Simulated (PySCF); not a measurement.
**Spinor energies of Po(64+) (polonium, charge +64)**

Start: [Ar] 3d2; 3d3/2 filled at m_j = +1/2, +3/2. Calculated with PySCF 2.14 in an uncontracted even-tempered set (15 s from 21 bohr⁻², ratio 2.8; 13 p from 28 bohr⁻², ratio 2.8; 8 d from 28 bohr⁻², ratio 2.8; 3 f from 86 bohr⁻², ratio 3): generalised Hartree-Fock with the X2C-1e Hamiltonian and a Gaussian nucleus; one run each with spin-orbit coupling (SO) switched off, then screened by Boettger's factors.

```json
{"spinor shell": "1s1/2", "electrons": "2", "ε, spin-free (eV)": "-98576.2", "ε, screened SO (eV)": "-98527.7", "weight of nominal j (screened SO)": "1.000", "rms radius, screened SO (bohr)": "0.0175"}
{"spinor shell": "2s1/2", "electrons": "2", "ε, spin-free (eV)": "-21850.2", "ε, screened SO (eV)": "-21832.6", "weight of nominal j (screened SO)": "1.000", "rms radius, screened SO (bohr)": "0.0701"}
{"spinor shell": "2p1/2", "electrons": "2", "ε, spin-free (eV)": "-19380.2", "ε, screened SO (eV)": "-21193.2", "weight of nominal j (screened SO)": "1.000", "rms radius, screened SO (bohr)": "0.0591"}
{"spinor shell": "2p3/2", "electrons": "4", "ε, spin-free (eV)": "-19380.2", "ε, screened SO (eV)": "-18684.8", "weight of nominal j (screened SO)": "1.000", "rms radius, screened SO (bohr)": "0.0673"}
{"spinor shell": "3s1/2", "electrons": "2", "ε, spin-free (eV)": "-8418.1", "ε, screened SO (eV)": "-8412.6", "weight of nominal j (screened SO)": "1.000", "rms radius, screened SO (bohr)": "0.173"}
{"spinor shell": "3p1/2", "electrons": "2", "ε, spin-free (eV)": "-7685.4", "ε, screened SO (eV)": "-8160.2", "weight of nominal j (screened SO)": "1.000", "rms radius, screened SO (bohr)": "0.163"}
{"spinor shell": "3p3/2", "electrons": "4", "ε, spin-free (eV)": "-7685.4", "ε, screened SO (eV)": "-7498.5", "weight of nominal j (screened SO)": "1.000", "rms radius, screened SO (bohr)": "0.178"}
{"spinor shell": "3d3/2", "electrons": "2", "ε, spin-free (eV)": "-7121.0", "ε, screened SO (eV)": "-7197.8", "weight of nominal j (screened SO)": "0.999", "rms radius, screened SO (bohr)": "0.151"}
```

```
   quantity     spin-free   screened SO
E (hartree)  -17758.55390  -17807.60099
        M_J             2             2
       ⟨J²⟩         8.000         6.004
       ⟨L²⟩        12.000        10.095
       ⟨S²⟩         2.000         1.569
```

Each row is a mean over spinors that exchange with the open shell spreads.

Breit and QED terms are absent; they matter most for the inner s and p1/2 levels.

Densities and radii are taken from the X2C orbitals without a picture-change correction, which distorts them close to the nucleus.

Without spin-orbit coupling the j labels of p, d and f shells carry no meaning; the spin-free column gives the mean over the occupied spinors of each nl shell, and its ⟨J²⟩ belongs to a mixture of degenerate components.

Cost: of two timed runs behind this, the shorter needed 5.2 s of wall time and the longer 15 s, on one thread of Arm Neoverse V1. The hosts were shared with other jobs. Work shared with other runs, such as the integrals, isn't counted.
